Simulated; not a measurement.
RuCp(CO)2(CN) (C8H5NO2Ru). Total charge 0; singlet. Geometry r2SCAN-D4/def2-SVP; atoms count from 1.

Cartesian coordinates in Å:
```
Ru -0.2711 -0.2250 0.5373
C 0.3250 -0.5488 -1.6284
C 1.4332 0.0460 -0.9549
C 1.0405 1.3293 -0.4764
C -0.3286 1.5443 -0.8742
C -0.7668 0.3907 -1.5825
H 0.3166 -1.5264 -2.1089
H 2.3986 -0.4285 -0.7809
H 1.6700 2.0282 0.0735
H -0.9181 2.4402 -0.6798
H -1.7528 0.2463 -2.0242
C -1.6337 -1.4756 0.7690
O -2.4850 -2.2436 0.8699
C -0.7347 0.6562 2.1139
O -1.0141 1.2378 3.0669
C 0.9637 -1.3989 1.5717
N 1.7572 -2.0721 2.1078
```

In the def2 sets Ru takes a core potential; there is no spin–orbit coupling.

(1) Estimate the Mulliken populations from the PBE0/def2-TZVP orbitals of the program.

(2) And the Mayer bond orders between bonded heavy atoms (over 0.3)?

Answers

(1) 
```csv
atom,charge (e),d electrons
Ru1,0.51,6.51
C2,-0.15,–
C3,-0.11,–
C4,-0.15,–
C5,-0.16,–
C6,-0.16,–
H7,0.17,–
H8,0.18,–
H9,0.17,–
H10,0.16,–
H11,0.16,–
C12,0.00,–
O13,-0.10,–
C14,0.00,–
O15,-0.10,–
C16,-0.30,–
N17,-0.13,–
```
Mulliken values and Mayer orders depend strongly on the basis.

(2) Ru1–C2 0.40 (2.27 Å); Ru1–C3 0.35 (2.28 Å); Ru1–C4 0.40 (2.27 Å); Ru1–C5 0.40 (2.26 Å); Ru1–C6 0.40 (2.26 Å); Ru1–C12 1.13 (1.86 Å); Ru1–C14 1.13 (1.86 Å); Ru1–C16 0.89 (1.99 Å); C2–C3 1.29 (1.43 Å); C2–C6 1.18 (1.44 Å); C3–C4 1.30 (1.42 Å); C4–C5 1.17 (1.44 Å); C5–C6 1.31 (1.42 Å); C12–O13 2.27 (1.15 Å); C14–O15 2.27 (1.15 Å); C16–N17 2.98 (1.17 Å).
